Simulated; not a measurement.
Reactions of CH$_{2}$ClNSn (`N#[C][SnH2][Cl]`).

Gas-phase electronic energies from the program, PBE0-D4/def2-TZVP geometries. CCSD(T)/CBS is the MP2 limit (def2-TZVPP, def2-QZVPP) plus CCSD(T) − MP2 in def2-TZVPP, frozen cores. This one scheme is used for every species, atoms too. Functionals use def2-TZVPP. Open shells (•) are unrestricted, without spin–orbit coupling. Spin–orbit coupling would lower the free atoms: a little for Cl, F. def2 core potentials past Kr. Bonds to Ge, Sn are less sure, by a few kJ/mol each and by 10 to 20 or more in all where they break to atoms, as the def2 sets lack core-valence functions. Scalar relativity is left out up to krypton. Each species was taken in one conformer, which may not be the lowest.

```
                                                                  reaction  ωB97M-V (eV)
                     `N#[C][SnH2][Cl]` + `C#CC` → `C#CCC#N` + `[Cl][SnH3]`          0.51
                 `N#[C][SnH2][Cl]` + `N=C=O` → `O=C=[N][SnH2][Cl]` + `C#N`         -0.28
                          `N#[C][SnH2][Cl]` + F• → `N#[C][SnH][Cl]`• + H–F         -2.66
   `N#[C][SnH2][Cl]` + `FC1O[SiH2]O1` → `N#[C][SnH2][F]` + `ClC1O[SiH2]O1`          0.65
                     `N#[C][SnH2][Cl]` + `[OH]`• → `N#[C][SnH][Cl]`• + H₂O         -2.01
                         `N#[C][SnH2][Cl]` + Cl• → `N#[C][SnH][Cl]`• + HCl         -1.28
`N#[C][SnH2][Cl]` + `[F][GeH2][Cl]` → `N#[C][GeH]([F])[Cl]` + `[Cl][SnH3]`          0.13
            `N#[C][SnH2][Cl]` + `C=CCCCC` → `C=[CH][SnH2][Cl]` + `CCCCC#N`          0.05
                        `N#[C][SnH2][Cl]` + HCl → `[Cl][SnH2][Cl]` + `C#N`         -0.74
                       `N#[C][SnH2][Cl]` + NH₃ → `[NH2][SnH2][Cl]` + `C#N`          0.17
```

Problem. Give the CCSD(T)/CBS values in the same order. (Estimate.)

Solution. Computed: 0.57, -0.32, -2.69, 0.60, -2.01, -1.19, 0.17, 0.04, -0.73, 0.16 eV.

Largest T1 diagnostic: 0.018, for `N=C=O`.

Wall times of runs on species here (2 to 18 atoms): PBE0-D4/def2-TZVPP single point (23 runs), 0.15 to 11 s each on 2 to 4 threads, plus one NVIDIA H100 GPU for 2 of the runs; PBE0-D4/def2-TZVP vibrational analysis (21 runs), 0.8 s to 2.2 min each on 2 to 4 threads, plus one NVIDIA H100 GPU for one of the runs. They ran on various AMD EPYC, Arm Neoverse and Intel Xeon processors (where recorded). Some hosts and some GPUs were shared with other jobs. The program was a development build.
